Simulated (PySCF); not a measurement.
ClCs (SMILES [Cl][Cs]), singlet, at a GFN2-xTB geometry (such geometries of metal compounds can be far from the true shape) (core potentials on Cs).

Here is a job for PySCF.
```python
from pyscf import gto, scf

mol = gto.M(
    atom='''
Cs   -0.00000000   -0.00000000   -0.68024263
Cl    0.00000000    0.00000000    2.20078499
''',
    basis='def2-sv(p)',
    ecp={'Cs': 'def2-sv(p)'},
    verbose=4,
)

mf = scf.RHF(mol)
mf = mf.density_fit(auxbasis='def2-universal-jkfit')
mf.kernel()
mf.analyze()
```

Task: Predict the total energy from PySCF with DF-HF/def2-SV(P).

Result: -479.291306 Ha

Task: Estimate the nuclear repulsion energy that DF-HF/def2-SV(P) returns for this input.

Result: 28.1025 Eh

Task: Predict the HOMO-LUMO gap from DF-HF/def2-SV(P).

Result: 8.57 eV

Task: Predict the number of basis functions from DF-HF/def2-SV(P).

Result: 42

Task: Predict the dipole moment from DF-HF/def2-SV(P).

Result: 10.40 D

Task: Estimate the HOMO energy that DF-HF/def2-SV(P) returns for this input.

Result: -8.71 eV
